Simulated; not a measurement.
Input:

Input:
```yaml
crystal:
  periodic: [false, false, false]
  atoms:
    - {symbol: Si, position_ang: [-0.00999402, 0.00248223, 0.67729865]}
    - {symbol: Cl, position_ang: [1.09630832, 1.34039670, -0.26768776]}
    - {symbol: Cl, position_ang: [-1.08807796, -1.34244089, -0.29008759]}
basis:
  gaussian:
    orbitals: def2-TZVPD
hamiltonian:
  xc: {name: B97M-V}
total_charge: 1
magnetization: {spin_polarized: true, initial_magnetization: 1}
output: {forces: true}
```

Question: What final total energy does it print?

Answer: -1209.33761 Eh (B97M-V/def2-TZVPD). The basis has 135 functions.
